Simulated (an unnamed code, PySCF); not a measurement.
Gas-phase reaction R1 → P1 + P2, each structure at its B3LYP-D3(BJ)/def2-TZVP stationary point, reached from a drawn start (curvature not checked).
R1, H9NOSi2 (SMILES O.[SiH3]N[SiH3]) (charge 0, multiplicity 1):
```xyz
13

Si     1.3650    -0.9416     0.4414
N      0.1567    -0.3206    -0.6513
Si    -1.5708    -0.4908    -0.4891
H      2.6586    -0.2961     0.1332
H      0.9222    -0.6098     1.8134
H      1.5338    -2.4131     0.3486
H      0.4766    -0.2086    -1.6062
H     -2.0522    -1.8620    -0.7901
H     -2.2289     0.4560    -1.4142
H     -1.9084    -0.1774     0.9167
O      0.3248     2.6116     0.2402
H      0.2925     1.7026    -0.0968
H      0.0302     2.5499     1.1543
```
P1, H4OSi (SMILES O[SiH3]) (charge 0, multiplicity 1, Z-matrix in Å and degrees):
```
Si
O 1 1.6534
H 2 0.9587 1 118.61
H 1 1.4799 2 109.46 3 120.46
H 1 1.4799 4 108.83 2 -119.60
H 1 1.4846 4 109.30 5 -119.30
```
P2, H5NSi (SMILES N[SiH3]) (charge 0, multiplicity 1, Z-matrix in Å and degrees):
```
Si
N 1 1.7237
H 2 1.0079 1 120.20
H 2 1.0079 3 110.80 1 147.53
H 1 1.4811 2 107.87 3 -48.00
H 1 1.4811 5 110.61 2 117.76
H 1 1.4892 5 107.33 6 116.78
```

P less R. No zero-point or thermal terms. One arrangement of each flexible species, with no search for the lowest. No counterpoise correction.

Cores are frozen in the correlated methods.

The values were computed with the unnamed code (Gaussian basis) for Hartree–Fock, density functionals and correlated methods; PySCF for the D3/D4 terms. No computed number here is a measurement.

Task: Estimate the reaction energy that PBE-D3(BJ)/def2-TZVPPD returns for this input.

Result: -4 kJ/mol

Task: What reaction energy does MP2/aug-cc-pV(Q+d)Z give?

Result: -11 kJ/mol

Task: What is the computed reaction energy (PBE-D4/def2-TZVPPD)?

Result: -4 kJ/mol

The unnamed code is a first-principles code.
